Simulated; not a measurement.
`CC(N)N` + `CO[Si](F)(S)Cl` → `CO[Si](F)(Cl)SC` + `NCN`  (substitution at a C–C bond)

Gas-phase electronic energies from the program, PBE0-D4/def2-TZVP geometries. CCSD(T)/CBS is the MP2 limit (def2-TZVPP, def2-QZVPP) plus CCSD(T) − MP2 in def2-TZVPP, frozen cores. DFT in def2-TZVPP. One conformer a species, not always the lowest.

Task: Is it downhill or uphill in electronic energy at CCSD(T)/CBS, and by how much? (Estimate.)

Result: The calculation gave: Uphill: ΔE = +6.8 kcal/mol.

Task: What do these levels give: ωB97M-V, B2PLYP, PBE, MP2/def2-QZVPP, SCS-MP2/def2-QZVPP, MP2/CBS(def2)? (Best estimate.)

Result: the program gave: ωB97M-V 6.4, B2PLYP 6.0, PBE 5.2, MP2/def2-QZVPP 6.8, SCS-MP2/def2-QZVPP 6.5, MP2/CBS(def2) 6.6 kcal/mol.

Largest T1 diagnostic among the species: 0.011.

In def2-TZVPP, CCSD(T) changes the Hartree–Fock value by +0.9 kcal/mol (the triples alone add −0.1 kcal/mol) and MP2 changes it by +0.8 kcal/mol.

Wall-clock times of runs on species here: PBE0-D4/def2-TZVP vibrational analysis (2 runs), 65 s to 3.5 min each. They ran on 2 threads of Arm Neoverse V1 or Intel Xeon Platinum 8259CL. Shared hosts; development build.
